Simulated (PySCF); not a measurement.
Several molecules and their computed UV-vis stick spectra, shuffled. Method: PySCF, TDDFT CAM-B3LYP/def2-SVPD, vertical, gas phase, core orbitals frozen in the response. Geometries: GFN2-xTB; one conformer of each isolated species. Triplets are in the Tamm–Dancoff approximation.

A. `C[Si@H](SC)O[SiH2]O`
B. `CS[SiH2]C[SiH](O)O`
C. `[P@@]1(C#C)(=O)[C@H]([SiH3])C1`

Lowest singlet levels (six at most, fewer where fewer were computed) with oscillator strengths:

1. 5.50 eV (f 0.003); 5.91 eV (f 0.081); 6.14 eV (f 0.001); 6.41 eV (f 0.011); 6.49 eV (f 0.044); 6.84 eV (f 0.017); T1 4.82 eV
2. 5.56 eV (f 0.002); 6.20 eV (f 0.029); 6.79 eV (f 0.002); 7.05 eV (f 0.002); 7.27 eV (f 0.017); 7.37 eV (f 0.035); T1 5.19 eV
3. 5.89 eV (f 0.001); 6.42 eV (f 0.064); 6.97 eV (f 0.017); 7.08 eV (f 0.018); 7.27 eV (f 0.030); 7.54 eV (f 0.029); T1 5.48 eV

**Question.** Which spectrum belongs to which structure?

**Answer.** 1 = C, 2 = B, 3 = A.
- A: S1 at 5.89 eV, HOMO→LUMO+1 (74%); Löwdin shares by element: HOMO sulfur 72%, carbon 10% or more, silicon 7% or more; LUMO silicon 20% or more, sulfur 18%, oxygen 15% or more, hydrogen 9% or more (atoms not listed hold the other 38%); HOMO -8.30 and LUMO 0.92 eV.
- B: S1 at 5.56 eV, HOMO→LUMO (84%); Löwdin shares by element: HOMO sulfur 69%, carbon 10% or more, silicon 8% or more; LUMO sulfur 35%, silicon 18% or more, carbon 9% or more, hydrogen 6% or more (atoms not listed hold the other 32%); HOMO -8.23 and LUMO 0.79 eV.
- C: S1 at 5.50 eV, HOMO→LUMO+1 (86%); Löwdin shares by element: HOMO carbon 34% or more, oxygen 32%, phosphorus 17% (atoms not listed hold the other 17%); LUMO carbon 56% or more, phosphorus 15%, hydrogen 7% or more (atoms not listed hold the other 21%); HOMO -8.62 and LUMO 0.32 eV.
B and C have S1 within 0.06 eV of each other; their strongest listed levels stand at 7.37 eV (f 0.035) and 5.91 eV (f 0.081).

Run times: 3 timed runs behind this (TDDFT CAM-B3LYP/def2-SVPD; inputs of 14 to 17 atoms) needed 39 s to 2.8 min of wall time each, on one thread of Arm Neoverse V1 or Intel Xeon at 2.5 GHz. The hosts were shared with other jobs.
